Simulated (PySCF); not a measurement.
Cost against size for one kind of job: GIAO PBE0/pcSseg-1 NMR shielding, non-relativistic, gas phase in PySCF 2.14.0, density-fitted response routines; work: shieldings, charges and field gradients. Hardware: one thread, Arm Neoverse N1 (aarch64), no GPU (shared host). Times come from a shared host and carry two figures at best. Peak memory is the resident size of the whole Python process, interpreter and libraries included.

```
        species (SMILES)  atoms  electrons  basis functions  SCF cycles  wall time  peak memory
        P[SiH2]P[SiH2]Cl     12         82              155          12       32 s     0.72 GiB
  CB(C)[SiH2][CH2][GeH3]     19         82              198          11          ?            ?
[SiH3]CC[SiH2][Se][SiH3]     18        100              207          11       75 s     0.88 GiB
     C=C(C)/C(C)=C/B(O)O     20         68              208          14       71 s     0.93 GiB
   C=N[Si@@H](NC)N(C)C=O     20         78              215          15       80 s      1.0 GiB
 C=C(C)[C@@H](C)OB(O)C#N     20         74              220          15       84 s     0.98 GiB
    BC/C(C)=C\C#CB(Cl)Cl     18         88              224          14       97 s      1.0 GiB
         CC#CB(Br)OC(C)C     19         94              227          13          ?            ?
```

Estimate the withheld figures.

`CB(C)[SiH2][CH2][GeH3]`: 65 s, 0.84 GiB; `CC#CB(Br)OC(C)C`: 90 s, 0.99 GiB.
